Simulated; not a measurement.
One change: `FC1=C[SiH2]N1` becomes `O[SiH]1C=C(F)N1`.

PBE0-D4/def2-TZVP geometries, multiplicity 1. Each molecule was computed in one conformer, which needn't be the lowest.

```csv
property,`FC1=C[SiH2]N1`
size of the dipole moment (ωB97M-V/def2-TZVPP) / D,1.39
"ideal-gas entropy at 298 K and 1 bar (rigid rotor, harmonic PBE0-D4/def2-TZVP) / J/(mol·K)",301
HOMO energy (B3LYP/def2-TZVPP) / eV,-6.40
HOMO–LUMO gap (PBE0/def2-TZVPP) / eV,6.58
LUMO energy (PBE/def2-TZVPP) / eV,-0.89
size of the dipole moment (PBE/def2-TZVPP) / D,1.28
```

(1) Give the same properties after the change, and the shifts. (Best estimate.)

Answers

(1) The program gave:
| property | `O[SiH]1C=C(F)N1` | shift |
| --- | --- | --- |
| size of the dipole moment (ωB97M-V/def2-TZVPP) / D | 0.34 | -1.05 |
| ideal-gas entropy at 298 K and 1 bar (rigid rotor, harmonic PBE0-D4/def2-TZVP) / J/(mol·K) | 327 | 26 |
| HOMO energy (B3LYP/def2-TZVPP) / eV | -6.39 | 0.01 |
| HOMO–LUMO gap (PBE0/def2-TZVPP) / eV | 6.76 | 0.18 |
| LUMO energy (PBE/def2-TZVPP) / eV | -0.81 | 0.08 |
| size of the dipole moment (PBE/def2-TZVPP) / D | 0.43 | -0.85 |

The zero-point energy changes by 17.5 kJ/mol with +3 modes. Dipoles are sizes alone; their direction can turn.

B3LYP here is the variant with VWN-RPA as its local correlation; programs differ in this.

Positive LUMOs are unbound, so they and the gaps depend on the basis.

Wall-clock times of runs on species here (9 to 10 atoms): PBE0-D4/def2-TZVPP single point (2 runs), 2.5 to 3.7 s each; B97M-V/def2-TZVPP single point (2 runs), 9.5 to 13 s each; PBE0-D4/def2-TZVP relaxation (2 runs), 29 to 37 s each; PBE0-D4/def2-TZVP vibrational analysis (2 runs), 2.9 to 3 min each. They ran on 2 to 4 threads of Arm Neoverse V1 or Arm Neoverse V2 (where recorded). Some hosts were shared, so the times are rough. The program was a development build.
